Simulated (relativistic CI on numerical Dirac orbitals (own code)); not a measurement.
Inner-shell lines of Cm⁷⁶⁺

Method of calculation: Dirac-Coulomb-Breit CI, orbitals from a KLI potential per configuration, QED by a radiative potential, unscaled Slater integrals (own radial code, finite nucleus).

Configuration list (outside the closed core 1s2 2s2 3s2 3p6): 2p6 3d2, 2p5 3d3, 2p5 3d2 4s, 2p5 3d2 4d. Levels of other configurations are missing.

The table holds the strongest lines. The upper levels have an inner-shell vacancy. Auger decay, open to those above the ionisation limit, is not computed, and radiative decays to configurations outside the model are missing too. Absolute energies can be off by a few tenths of a per cent, so close lines can change order. LS names give the leading component, which can be well under half, for lower levels too. Brackets number the levels in order of energy.

```
   λ (Å)                Upper             Lower   A (s⁻¹)  gA (s⁻¹)
0.797396   2p5 3d3 1H°_5 [58]  2p6 3d2 1G_4 [5]  2.77e+15  3.04e+16
0.796916   2p5 3d3 3F°_2 [31]  2p6 3d2 3F_2 [1]  4.72e+15  2.36e+16
0.796824   2p5 3d3 3G°_3 [32]  2p6 3d2 3F_2 [1]  6.41e+15  4.49e+16
0.796507   2p5 3d3 3F°_4 [77]  2p6 3d2 3F_4 [7]  6.95e+15  6.25e+16
0.796476   2p5 3d3 1G°_4 [64]  2p6 3d2 1G_4 [5]  7.69e+15  6.92e+16
0.796139   2p5 3d3 3D°_2 [65]  2p6 3d2 3P_2 [4]  4.21e+15  2.11e+16
0.796076   2p5 3d3 1F°_3 [66]  2p6 3d2 1G_4 [5]  7.17e+15  5.02e+16
0.795979   2p5 3d3 3F°_3 [60]  2p6 3d2 3F_3 [3]  4.50e+15  3.15e+16
0.795617   2p5 3d3 3D°_3 [79]  2p6 3d2 3F_4 [7]  7.46e+15  5.22e+16
0.619899  2p5 3d3 3I°_5 [303]  2p6 3d2 1G_4 [5]  2.06e+15  2.26e+16
 0.61938  2p5 3d3 3F°_2 [180]  2p6 3d2 3F_2 [1]  5.36e+15  2.68e+16
0.618807  2p5 3d3 1G°_4 [322]  2p6 3d2 1G_4 [5]  7.31e+15  6.58e+16
0.618754  2p5 3d3 3F°_3 [321]  2p6 3d2 3P_2 [4]  4.93e+15  3.45e+16
0.618537  2p5 3d3 3D°_2 [320]  2p6 3d2 3F_3 [3]  6.05e+15  3.03e+16
0.618513  2p5 3d3 3F°_4 [415]  2p6 3d2 3F_4 [7]  5.03e+15  4.53e+16
0.618494  2p5 3d3 3D°_1 [181]  2p6 3d2 3F_2 [1]  6.95e+15  2.08e+16
0.618403  2p5 3d3 3G°_5 [416]  2p6 3d2 3F_4 [7]  6.61e+15  7.27e+16
 0.61838  2p5 3d3 3D°_3 [420]  2p6 3d2 1D_2 [8]  5.58e+15  3.91e+16
0.618377  2p5 3d3 3P°_2 [325]  2p6 3d2 3P_1 [6]  4.38e+15  2.19e+16
0.618273  2p5 3d3 1F°_3 [324]  2p6 3d2 1G_4 [5]  5.16e+15  3.61e+16
```

The run behind this took 1.3 s on one thread (processor not recorded).
